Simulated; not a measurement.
Reactions of CH5FSn, SMILES `[CH3][SnH2][F]`.

Calculated with an electronic-structure code (gas phase, PBE0-D4/def2-TZVP geometries, no zero-point term in ΔE). CBS: MP2 limit from def2 TZ/QZ plus the TZ coupled-cluster correction, frozen cores. This one scheme is used for every species. DFT in def2-TZVPP. B3LYP here is the variant with VWN-RPA as its local correlation; programs differ in this. def2 core potentials past Kr. For Ge, I, Se, Sn outer-core shells are correlated without core-valence functions, which leaves a few kJ/mol of doubt a bond. Scalar relativity is left out up to krypton. One conformer a species, not always the lowest.

```json
{"reaction": "`[CH3][SnH2][F]` + `C=CCCl` → `[CH3][SnH2][CH2]Cl` + `C=CF`", "CCSD(T)/CBS(def2) (eV)": "1.36"}
{"reaction": "`[CH3][SnH2][F]` + `[OH][AlH2]` → `[CH3][SnH2][O][AlH2]` + H–F", "CCSD(T)/CBS(def2) (eV)": "0.22"}
{"reaction": "`[CH3][SnH2][F]` + `C#N` → `N#[C][SnH2][F]` + CH₄", "CCSD(T)/CBS(def2) (eV)": "-0.33"}
{"reaction": "`[CH3][SnH2][F]` + `C=C[Se]C=N` → `C=[CH][SnH]([CH3])[F]` + `N=C[SeH]`", "CCSD(T)/CBS(def2) (eV)": "-0.27"}
{"reaction": "`[CH3][SnH2][F]` + `CS[SiH2][SiH2]S` → `C[S][SnH]([CH3])[F]` + `[SiH3][SiH2]S`", "CCSD(T)/CBS(def2) (eV)": "?"}
{"reaction": "`[CH3][SnH2][F]` + `CC[SiH](F)I` → `[F][SnH2][I]` + `CC[SiH](C)F`", "CCSD(T)/CBS(def2) (eV)": "?"}
{"reaction": "`[CH3][SnH2][F]` + `[SH][GeH2][SH]` → `[CH3][SnH]([F])[SH]` + `[SH][GeH3]`", "CCSD(T)/CBS(def2) (eV)": "-0.26"}
{"reaction": "`[CH3][SnH2][F]` + `C#C[Si](F)(Cl)Cl` → `C#[C][SnH]([CH3])[F]` + `F[SiH](Cl)Cl`", "CCSD(T)/CBS(def2) (eV)": "0.11"}
{"reaction": "`[CH3][SnH2][F]` + `NCBO` → `[F][SnH3]` + `CB(O)CN`", "CCSD(T)/CBS(def2) (eV)": "0.08"}
{"reaction": "`[CH3][SnH2][F]` + `FC(F)(F)CI` → `[F][SnH2][C](F)(F)F` + `CCI`", "CCSD(T)/CBS(def2) (eV)": "?"}
```

Fill in the missing values. (Estimate.)

The calculation gave: `[CH3][SnH2][F]` + `CS[SiH2][SiH2]S` → `C[S][SnH]([CH3])[F]` + `[SiH3][SiH2]S`: -0.10 eV; `[CH3][SnH2][F]` + `CC[SiH](F)I` → `[F][SnH2][I]` + `CC[SiH](C)F`: -0.34 eV; `[CH3][SnH2][F]` + `FC(F)(F)CI` → `[F][SnH2][C](F)(F)F` + `CCI`: +0.57 eV.

Largest T1 diagnostic: 0.014, for `N#[C][SnH2][F]`.

Wall-clock times of runs on species here (2 to 14 atoms): PBE0-D4/def2-TZVPP single point (31 runs), 0.15 to 10 s each on 2 to 4 threads, plus one NVIDIA H100 GPU for one of the runs; PBE0-D4/def2-TZVP vibrational analysis (24 runs), 1.2 s to 2.8 min each on 2 to 4 threads, plus one NVIDIA H100 GPU for 2 of the runs. They ran on various AMD EPYC, Arm Neoverse and Intel Xeon processors (where recorded). Some hosts and some GPUs were shared, and the program was a development build.
